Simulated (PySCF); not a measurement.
**Structure revision by computed shifts**

A compound C6H12O gives the data below (simulated from a calculation) and was assigned the structure `C/C=C(\C)OCC`.

¹³C{¹H} NMR (computed): δ 206.7 (CH), 61.7 (CH2), 31.9 (C), 30.0 (CH3, 3C).

¹H NMR (400 MHz, computed): δ 10.18 (t, 1H), 2.30 (d, 2H), 1.12 (s, 9H).

PySCF 2.14.0 with density-fitted response routines calculation with σ from GIAO-PBE0/pcSseg-1 and coordinates at the GFN2-xTB level; one conformer, gas phase, averaged over atoms made equivalent by symmetry, fast rotation or ring inversion, no relativistic terms.

Referencing at the same level of theory: ¹H (31.72 ppm), ¹³C (186.93 ppm) against TMS.

Task: Compare with the shifts computed for the proposed structure, pairing carbons in order of shift.

Result: Numbering as in the mapped SMILES `[CH3:1]/[CH:2]=[C:3](\[CH3:4])[O:5][CH2:6][CH3:7]`. Hydrogens are named by the atom that carries them.

| atom | computed for proposal | given list | difference |
| --- | --- | --- | --- |
| C3 | 162.7 | 206.7 | -44.0 |
| C2 | 92.5 | 61.7 | +30.8 |
| C6 | 64.5 | 31.9 | +32.6 |
| C4 | 20.6 | 30.0 | -9.4 |
| C7 | 17.5 | 30.0 | -12.5 |
| C1 | 13.9 | 30.0 | -16.1 |

The rms difference is 27.3 ppm and the largest -44.0 ppm at C3 (alkene carbon bearing oxygen). The proposal also would give 6 carbon signals, not 4. The carbon types in order of shift don't match either: C, CH, CH2, CH3, CH3, CH3 for the proposal against CH, CH2, C, CH3, CH3, CH3 in the data. The proposal doesn't fit.

Task: Which isomer fits?

Result: SMILES CC(C)(C)CC=O.

1. Carbon types of the structure: 1 × C, 1 × CH, 1 × CH2, 3 × CH3, which accounts for all hydrogens.
2. δC 206.7: aldehyde carbonyl carbon; the double bond to the heteroatom, with no lone-pair donor beside it, deshields it most.
3. δC 61.7: sp3 CH2 α to a carbonyl.
4. δC 30.0: methyl carbon; saturated and bonded to C and H only.
5. δH 10.18: hydrogen on an aldehyde carbonyl carbon; the C=O anisotropy and electron withdrawal place aldehyde protons far downfield.

Other isomers checked: CO/C=C/C(C)C (rms 31.8 ppm).

The data come from this structure; uniqueness wasn't tested.

Shifts are as computed. Against solution values, carbons near 30 ppm lie about +3 ppm off and those near 130 ppm about +5 ppm (rms about the fit 2.1 ppm; single classes can miss by 10 ppm). Of 1328 compounds with measured shifts, 309 miss one by over three times the rms of a fit or turn the order of signals round; such compounds aren't used in these exercises. Signals without a measured value on file couldn't be tested in this way; 1H shifts scatter by 0.2 ppm about their fit, and single ones miss by 0.5 ppm. Multiplicities follow the n + 1 count of equivalent neighbours, as no J values were calculated; m marks all less simple cases, F and P coupling included.

Time and hardware: 3 timed runs behind this (PBE0/pcSseg-1 NMR shielding; inputs of 19 atoms) needed 22 to 39 s of wall time each, on one thread of Intel Xeon Platinum 8488C (where recorded). Some hosts were shared with other jobs.
